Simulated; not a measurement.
Reactions of F3HOSn, SMILES `[OH][Sn]([F])([F])[F]`.

Program: an electronic-structure code. Geometries: PBE0-D4/def2-TZVP. ΔE: electronic, gas phase. CCSD(T)/CBS is the MP2 limit (def2-TZVPP, def2-QZVPP) plus CCSD(T) − MP2 in def2-TZVPP, frozen cores. This one scheme is used for every species. Functionals use def2-TZVPP. def2 core potentials past Kr. For Ga, Ge, I, Se, Sn outer-core shells are correlated without core-valence functions, which leaves a few kJ/mol of doubt a bond. Scalar relativity is left out up to krypton. Each species was taken in one conformer, which may not be the lowest.

| reaction | MP2/CBS(def2) (kJ/mol) | PBE0-D4 (kJ/mol) | CCSD(T)/CBS(def2) (kJ/mol) |
| --- | --- | --- | --- |
| `[OH][Sn]([F])([F])[F]` + `[SiH3][CH2][GaH][SH]` → `[OH][Sn]([F])([F])[SiH3]` + `F[CH2][GaH][SH]` | 124 | 93 | 113 |
| `[OH][Sn]([F])([F])[F]` + `O[SiH](O)S[SiH2]Cl` → `[F][SnH]([F])[F]` + `O[SiH](O)S[SiH](O)Cl` | -100 | -104 | -99 |
| `[OH][Sn]([F])([F])[F]` + `C[O][GeH]([F])[SH]` → `C[O][Sn]([F])([F])[F]` + `[OH][GeH]([F])[SH]` | 3 | 3 | 3 |
| `[OH][Sn]([F])([F])[F]` + HCl → `[F][Sn]([F])([F])[Cl]` + H₂O | -60 | -62 | -58 |
| `[OH][Sn]([F])([F])[F]` + `N=C=O` → `O=C=[N][Sn]([F])([F])[F]` + H₂O | -19 | -14 | -18 |
| `[OH][Sn]([F])([F])[F]` + HI → `[F][Sn]([F])([F])[I]` + H₂O | -102 | -96 | -94 |
| `[OH][Sn]([F])([F])[F]` + silanol → `[F][Sn]([F])([F])[O][SiH3]` + H₂O | -17 | -10 | -17 |
| `[OH][Sn]([F])([F])[F]` + `OC(F)[SeH]` → `[F][Sn]([F])([F])[SeH]` + `OC(O)F` | -83 | -96 | -85 |

Largest T1 diagnostic: 0.018, for `N=C=O`.

Wall times of runs on species here (2 to 11 atoms): CCSD(T)/def2-QZVPP single point (4 runs), 0.95 to 28 s each on 2 threads; PBE0-D4/def2-TZVP vibrational analysis (18 runs), 0.8 s to 5.5 min each on 2 to 8 threads, plus one NVIDIA H100 GPU for one of the runs. They ran on various AMD EPYC and Arm Neoverse processors (where recorded). Some hosts and some GPUs were shared, and the program was a development build.
